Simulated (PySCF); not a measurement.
Theory: core-valence-separated Tamm–Dancoff BHandHLYP/aug-pcX-1 (pcseg-1 on H, def2-SVPD on Si) in PySCF, non-relativistic, gas phase, PBE0-D3(BJ)/def2-SVP geometry. No empirical shift is added; at this level the pattern usually sits a few eV under experiment.

Main lines of an unknown, eV (oscillator strength): C K: 285.3 (0.017), 285.4 (0.029), 285.6 (0.028), 285.7 (0.045), 285.9 (0.024). Listed: the first five lines at most of each edge with a tenth or more of its strongest line's intensity; roots within 0.03 eV on the same or equivalent atoms are summed. Only the lowest roots were sought, and the top ones are left out.

Question: Which candidate gives them?
A. `CC([SiH]1CC1)C`
B. `[SiH3]C1CCCC1`
C. `C[C@H]1C[Si@H](C)C1`
D. `C/C=C(/C)C[SiH3]`

Answer: B. 

- `[SiH3]C1CCCC1`: C K: 285.3 (0.017), 285.4 (0.029), 285.6 (0.028), 285.7 (0.045), 285.9 (0.024). First C line listed at 285.3 eV, hole on the sp3 carbon bound to silicon.
- `C[C@H]1C[Si@H](C)C1`: C K: 285.0 (0.019), 285.3 (0.010), 285.4 (0.037), 285.7 (0.051), 285.8 (0.018). First C line listed at 285.0 eV, hole on the sp3 carbon bound to silicon.
- `CC(C)[SiH]1CC1`: C K: 285.0 (0.046), 285.4 (0.016), 285.5 (0.039), 285.6 (0.017), 285.7 (0.042). First C line listed at 285.0 eV, hole on the sp3 carbon bound to silicon.
- `C/C=C(/C)C[SiH3]`: C K: 283.0 (0.058), 283.2 (0.064), 285.4 (0.008), 285.4 (0.009), 285.4 (0.007). First C line listed at 283.0 eV, hole on the alkene CH carbon (1s→π*).

One conformer each; other structures than these candidates weren't tested.

Timing: 4 timed runs behind this (inputs of 18 atoms) needed 28 to 37 s of wall time each, on one thread of Arm Neoverse V1. The hosts were shared, so the times are rough.
